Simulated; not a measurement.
The gradient vanishes at this geometry of BH4.

```xyz
5

B      0.0000     0.0000     0.4963
H      1.0383     0.0000    -0.1241
H      0.0000     1.0383    -0.1241
H     -1.0383     0.0000    -0.1241
H      0.0000    -1.0383    -0.1241
```
Charge 0, spin multiplicity 2.

Question: Minimum or saddle, according to Hartree-Fock/6-31G*, unrestricted?

Answer: Saddle of order 2, 1063i, 1063i cm⁻¹. Modes (cm⁻¹): 1063i, 1063i, 804, 1043, 1077, 2450, 2643, 2686, 2686. The lowest imaginary mode moves mainly H2, H4, H3, H5. Stepping along it and relaxing lowers the energy by 50.0 kcal/mol: it ends as separated BH3 + H (closest contact B1···H5 3.5 Å), SMILES B.[H], and the point group is then Cs, close to C3v (minimum of the loosely bound pieces). At the final point <S²> = 0.75. At the end point: Which piece holds the spin is not read from the run. At the end point: Distances between the pieces and their soft modes are only loosely converged.
